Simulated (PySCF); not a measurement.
## One elementary step

Start structure (CH₄BClO, closed shell), relaxed at PBE0-D4/def2-TZVP:

B1  (-0.029, 0.234, 0.685)
O2  (-1.122, -0.239, 1.318)
C3  (0.352, -0.064, -0.802)
H4  (1.328, -0.556, -0.848)
Cl5  (1.027, 1.266, 1.662)
H6  (-1.668, -0.793, 0.754)
H7  (0.458, 0.870, -1.360)
H8  (-0.372, -0.695, -1.324)
(Å)

The step: CH₄BClO ([CH3][B]([OH])[Cl]) → CH₂BCl ([CH2][B][Cl]) + H₂O (still joined by a long B–O bond); bonds formed: O2–H4; bonds broken: C3–H4; bonds weakened to dative contacts: B1–O2. PySCF 2.14 with density fitting (its default auxiliary sets; JK sets also for MP2 and CCSD(T)); basis: def2-TZVPP and def2-QZVPP; cores frozen in the correlated methods. Extrapolation: Hartree–Fock as exp(−7.88 √X), correlation as X^−2.97. Energies below are by CCSD(T) at an estimated basis limit (MP2 extrapolated from triple and quadruple zeta, plus CCSD(T) − MP2 in triple zeta).

What are the electronic barrier and the energy of the step, from the start structure to the end structure? (An estimate is asked for; the value comes from the calculation.)

Computed: Barrier 3.699 eV; step energy 2.996 eV (uphill); reverse barrier, their difference, 0.703 eV. Barrier and step energy count from the start structure, the reverse barrier from the end structure.

The saddle point: One imaginary mode of 1413i cm⁻¹.
```tsv
pair	start (Å)	saddle (Å)	end (Å)
O2–H4	3.29	1.15	0.97
B1–O2	1.35	1.55	1.59
C3–H4	1.09	1.61	2.57
```

Zero-point energy (harmonic, PBE0-D4): ZPE is 1.555 eV at the start and 1.391 eV at the saddle, so the barrier goes from 3.699 to 3.535 eV.

First-order rate constant out of the start structure at 298 K by transition-state theory, with harmonic vibrational free energies alone and no tunnelling: ΔA‡ = 3.557 eV, so k = (kB T/h) exp(−ΔA‡/kB T) ≈ 10^-47 s⁻¹ (an order of magnitude at best: rotation, the number of equivalent paths and anharmonicity are left out).

T1 diagnostic: at most 0.013.

Labels in which every atom is bracketed show which atoms are joined, not bond orders.

For scale, one of the runs: CCSD(T)/def2-TZVPP, 191 basis functions, launched by `OMP_NUM_THREADS=4 python run.py`. The run took 2.8 min on 4 CPU threads of an INTEL XEON PLATINUM 8581C (shared host), with 2.2 GiB of host memory at its peak.

Hardware for the timed runs behind this: 4 threads of Intel Xeon Platinum 8581C. The machines were shared with other jobs.
